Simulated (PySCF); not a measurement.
## Identify the compound

An unknown has the formula C₇H₁₅NSi. Its calculated NMR data are:

1H NMR (500 MHz, computed): δ 6.41 (m, 1H), 5.39 (br s, 1H), 5.17 (br s, 1H), 4.73 (s, 3H), 4.20 (m, 1H), 4.04 (m, 1H), 3.43 (q, 1H), 1.86 (s, 3H), 1.26 (d, 3H).

13C{1H} NMR (computed): δ 156.9 (C), 144.2 (CH), 118.5 (CH2), 90.4 (CH2), 63.4 (CH), 25.3 (CH3), 22.1 (CH3).

PySCF 2.14.0 with density-fitted response routines calculation with coordinates at the GFN2-xTB level and shieldings: GIAO PBE0/pcSseg-1; no relativistic terms, one conformer, no solvent model, averaged over atoms made equivalent by symmetry, fast rotation or ring inversion.

Chemical shifts δ = σref − σ; 1H (σ = 31.72 ppm) and 13C (σ = 186.93 ppm) vs TMS, all at this level.

Task: What is the structure?

Result: 
- The formula gives 2 degrees of unsaturation (no ring in the answer).
- 7 carbon signals for 7 carbons: no two carbons are equivalent.
- Carbon types of the structure: 1 × C, 2 × CH, 2 × CH2, 2 × CH3, leaving 3 H on heteroatoms.
- δC 156.9: fully substituted alkene carbon; an sp2 carbon of a C=C bond.
- δC 144.2: alkene carbon bearing nitrogen; an sp2 carbon further deshielded by the attached heteroatom.
- δC 118.5: terminal =CH2 carbon; the olefinic region.
- δC 90.4: β carbon of an enol-ether or enamine type C=C; the O or N lone pair pushes π density onto this β carbon and shields it.
- δC 63.4: allylic sp3 CH bonded to N; pulled downfield by the heteroatom.
- δH 4.20, 4.04: hydrogen on a β carbon of an enol-ether or enamine type C=C; lone-pair donation from O or N shields it, upfield of ordinary alkene protons.
- δH 1.86: hydrogen on an allylic methyl carbon; allylic position.

The compound is SMILES C=CN([SiH3])[C@H](C)C(=C)C.

The data come from this structure; uniqueness wasn't tested.

Shifts are as computed. Against solution values, carbons near 30 ppm lie about +3 ppm off and those near 130 ppm about +5 ppm. Of 1211 compounds with measured shifts, 218 miss one by over three times the rms of a fit or turn the order of signals round; such compounds aren't used in these exercises. No couplings were computed; multiplicities are counted from neighbouring protons, with m where these are inequivalent, close in shift, in a saturated or five-membered ring or joined by F or P, and br s for small geminal =CH2 splittings.

The PBE0/pcSseg-1 NMR shielding run behind this (24 atoms in its input) took 97 s (wall time) on one thread of Arm Neoverse V1, with a peak memory of 1.1 GiB. The host was shared with other jobs.
